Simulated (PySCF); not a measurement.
**Heavy-atom effects in SMILES [H][Bi]([H])[CH2]C, C2H7Bi**

Geometry:
| atom | x (Å) | y (Å) | z (Å) |
| --- | --- | --- | --- |
| Bi1 | 1.356 | 1.268 | 0.732 |
| H2 | 2.288 | 1.757 | -0.728 |
| H3 | 0.067 | 2.453 | 0.316 |
| C4 | 0.269 | -0.410 | -0.390 |
| C5 | -0.972 | -0.877 | 0.347 |
| H6 | 1.005 | -1.221 | -0.504 |
| H7 | 0.035 | -0.027 | -1.393 |
| H8 | -1.484 | -1.686 | -0.202 |
| H9 | -0.737 | -1.270 | 1.350 |
| H10 | -1.703 | -0.063 | 0.476 |

Calculated values (PySCF integrals, density fitting): GIAO shieldings, PBE0/pcSseg-1 (x2c-TZVPall-2c with s functions decontracted on Bi), isolated molecule, finite nuclei, structure from PBE0-D3(BJ)/def2-SVP.

Equivalent atoms are averaged.

Isotropic shieldings, spin-free X2C:
```csv
atoms,σ (ppm)
Bi1,6090
C4,171.3
C5,167.5
H2/H3,26.88
H6/H7,29.66
H8/H9/H10,29.91
```

Task: What does spin–orbit coupling add to each value?

Result: 
```
    atoms  place against the nearest atom past Zn  spin change  σ, full (ppm)
      Bi1                                  itself        +5264          11354
       C4                                  bonded        +10.6          181.9
       C5                            2 bonds away         -0.6          166.9
    H2/H3                                  bonded        -2.22          24.66
    H6/H7                            2 bonds away        -0.90          28.76
H8/H9/H10                            3 bonds away        -0.45          29.46
```

Spin change: spin–orbit X2C less spin-free X2C; at a heavy nucleus it also holds the spin-dependent field terms, which shield all compounds of the element alike (a few ppm at F already). Among H and C the largest spin change is at C4 (bonded): shielded by 10.6 ppm, so its chemical shift falls against a spin-free estimate.

Task: How much does spin–orbit coupling lower the total energy, and what happens to the HOMO–LUMO gap?

Result: With screened-nuclear spin–orbit coupling the energy falls by 729.8 eV, nearly all of it in the cores of the heavy atoms; the gap goes from 6.81 to 6.49 eV.

Time and hardware: of two timed runs behind this (inputs of 10 atoms), the shorter needed 39 s of wall time and the longer 2.6 min, on one thread of Arm Neoverse V2. The hosts were shared, so the times are rough.
